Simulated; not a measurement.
Isolated molecules relaxed with PBE0-D4/def2-TZVP; ΔE leaves out vibrations. CCSD(T)/CBS is the MP2 limit (def2-TZVPP, def2-QZVPP) plus CCSD(T) − MP2 in def2-TZVPP, frozen cores. def2 core potentials past Kr. For Te outer-core shells are correlated without core-valence functions, which leaves a few kJ/mol of doubt a bond. One conformer a species, not always the lowest.

`F[SiH2][TeH]` + `C=C(S)Cl` → `S[SiH2][TeH]` + `C=C(F)Cl`  (formal exchange of groups at the Si–F bond)

```tsv
species	CCSD(T)/CBS(def2) energy (Eh)
`F[SiH2][TeH]`	-658.47489
`C=C(S)Cl`	-935.43076
`S[SiH2][TeH]`	-957.02579
`C=C(F)Cl`	-636.83922
```

**Question.** Work out ΔE.

**Answer.** ΔE = (-957.02579) + (-636.83922) − (-658.47489) − (-935.43076) = 0.04064 Eh = +1.11 eV.

Largest T1 diagnostic among the species: 0.011.

From BLYP to BHLYP (50 % exact exchange), in def2-TZVPP and without D4, ΔE moves by +0.05 eV. At CCSD(T), def2-SVP lies −0.24 eV from the extrapolated value and def2-TZVPP −0.04 eV.

Wall times of runs on species here (6 to 7 atoms): CCSD(T)/def2-SVP single point (4 runs), 1.6 to 3 s each; PBE0-D4/def2-TZVP vibrational analysis (4 runs), 55 s to 1.9 min each. They ran on 2 threads of Arm Neoverse V1 or Arm Neoverse V2 (where recorded). Some hosts were shared, and the program was a development build.
